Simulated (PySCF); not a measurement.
Work out the structure from these simulated measurements.

Formula: C6H10S2Si2.

* 1H NMR: chemical shifts (computed TMS as zero) by class: 7.37 (1 H), 7.31 (1 H), 7.25 (1 H), 7.08 (1 H), 5.97 (1 H), 5.43 (2 H), 4.74 (3 H) ppm [GIAO PBE0/pcSseg-1]
* 13C NMR: chemical shifts (computed TMS as zero) by class: 154.1 (1 C), 146.9 (1 C), 136.7 (1 C), 133.0 (1 C), 128.5 (1 C), 126.3 (1 C) ppm [GIAO PBE0/pcSseg-1]
* NMR, other nuclei: isotropic shieldings of nuclei other than C and H, by class: 389 (1 Si), 407 (1 Si), 251 (1 S), 822 (1 S) ppm [GIAO PBE0/pcSseg-1]
* Dipole: 2.45 D [PBE0/pcSseg-1]
* Rotational structure: rotational constants A, B, C: 2.314, 0.262, 0.248 GHz [GFN2-xTB]

Electronic properties: PySCF, gas phase, density fitting. Levels stand in brackets. Geometry: GFN2-xTB, one conformer, isolated molecule. Each NMR value is the plain mean over a class of atoms that symmetry, rotation or inversion makes alike.

Question: Propose a structure and show how it fits.

Answer: Numbering: `[SiH3:1][S:2][SiH2:3]/[CH:4]=[CH:5]\[c:6]1[cH:7][cH:8][cH:9][s:10]1`. Its formula, C6H10S2Si2, gives 4 degrees of unsaturation: 1 ring and 3 π bonds in the structure found (Kekulé form). 6 carbons fall into 6 classes; from least to most shielded: substituted aromatic carbon [C6] (154.1 ppm), alkene CH carbon [C5] (146.9 ppm), aromatic CH next to a ring sulfur [C9] (136.7 ppm), aromatic CH carbon [C8] (133.0 ppm), aromatic CH carbon [C7] (128.5 ppm), alkene CH carbon [C4] (126.3 ppm). Hydrogen classes from least to most shielded: 1 H on an alkene CH carbon, C5 (7.37 ppm), 1 H on an aromatic CH next to a ring sulfur, C9 (7.31 ppm), 1 H on an aromatic CH carbon, C8 (7.25 ppm), 1 H on an aromatic CH carbon, C7 (7.08 ppm), 1 H on an alkene CH carbon, C4 (5.97 ppm), 2 H on an SiH2 silicon, Si3 (5.43 ppm), 3 H on an SiH3 silicon, Si1 (4.74 ppm). The other shieldings belong to: 389 ppm, SiH2 silicon [Si3]; 407 ppm, SiH3 silicon [Si1]; 251 ppm, thiophene-type sulfur [S10]; 822 ppm, sulfur bonded to 2 Si [S2]. The optimised geometry has point group C1 and is an asymmetric top. Structure: `[SiH3]S[SiH2]/C=C\c1cccs1`. The assignments are read from this structure; whether some other isomer fits the data as well wasn't checked.

The values belong to the conformer `[SiH3:1][S:2][SiH2:3]/[CH:4]=[CH:5]\[c:6]1[cH:7][cH:8][cH:9][s:10]1`: Si1–S2–Si3–C4 69°, S2–Si3–C4–C5 169°, C4–C5–C6–C7 7°.

Time and hardware: the PBE0/pcSseg-1 NMR shielding run behind this (20 atoms in its input) took 88 s of wall time on one thread of Arm Neoverse V1, with a peak memory of 1.1 GiB. The host was shared with other jobs, which can slow a run.
